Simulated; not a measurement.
At4+, 81 electrons, occupied as [Hg] 6p1 (the NIST ground configuration).

All-electron calculation, Dirac Kohn-Sham, PBE, spin-unpolarised, spherical densities, finite nucleus; open shells are shared between the two j in proportion to 2j + 1; Fermi nuclear charge, rms radius 5.5391 fm. Program: a radial shooting solver on a logarithmic mesh with Libxc functionals.

Energy parts (hartree):
| part | energy |
|---|---|
| total | -22916.0416 |
| kinetic | 27017.0135 |
| electron-nucleus | -58148.5451 |
| Hartree | 8629.7588 |
| exchange-correlation | -414.2689 |

Orbitals (lengths in bohr, moments of r in powers of bohr; <r^-3> diverges for s and p1/2):
orbital      occ.  eigenvalue (hartree)  <r^-3>      <r>      <r^2>       <r^4>
1s1/2           2             -3517.435       -  0.01529  0.0003254   2.957e-07
2s1/2           2             -638.4047       -  0.06359   0.004856  0.00004170
2p1/2           2             -614.3240       -  0.05196   0.003395  0.00002434
2p3/2           4             -518.7855   26570  0.06126   0.004571  0.00004101
3s1/2           2             -156.9228       -   0.1653    0.03142    0.001496
3p1/2           2             -145.9385       -   0.1559    0.02844    0.001286
3p3/2           4             -124.4016    6370   0.1728    0.03470    0.001886
3d3/2           4             -106.3984    1123   0.1498    0.02633    0.001222
3d5/2           6             -101.8690   901.5   0.1548    0.02801    0.001368
4s1/2           2             -38.14594       -   0.3632     0.1490     0.03196
4p1/2           2             -33.31140       -   0.3632     0.1503     0.03330
4p3/2           4             -27.93276    1601   0.3982     0.1802     0.04772
4d3/2           4             -20.06703   259.0   0.4000     0.1846     0.05333
4d5/2           6             -19.06376   202.8   0.4110     0.1947     0.05921
4f5/2           6              -8.81490   46.55   0.4148     0.2043     0.07871
4f7/2           8              -8.57612   43.95   0.4207     0.2100     0.08314
5s1/2           2              -8.37405       -   0.7892     0.6971      0.6914
5p1/2           2              -6.64404       -   0.8341     0.7826      0.8914
5p3/2           4              -5.54633   323.4   0.9188     0.9494       1.315
5d3/2           4              -3.07238   38.69    1.089      1.356       2.891
5d5/2           6              -2.92559   29.77    1.123      1.442       3.271
6s1/2           2              -2.12260       -    1.813      3.659       19.00
6p1/2    0.333333              -1.67098       -    2.037      4.632       30.86
6p3/2    0.666667              -1.49956   50.94    2.230      5.545       43.85

The highest occupied level is 6p3/2 at -40.805 eV. The density falls to 0.001 e/bohr^3 at r = 3.48 bohr. The electron density at the nucleus is 3.504e+06 e/bohr^3.

Time and hardware: the calculation behind this took 0.19 s on one thread (processor not recorded).
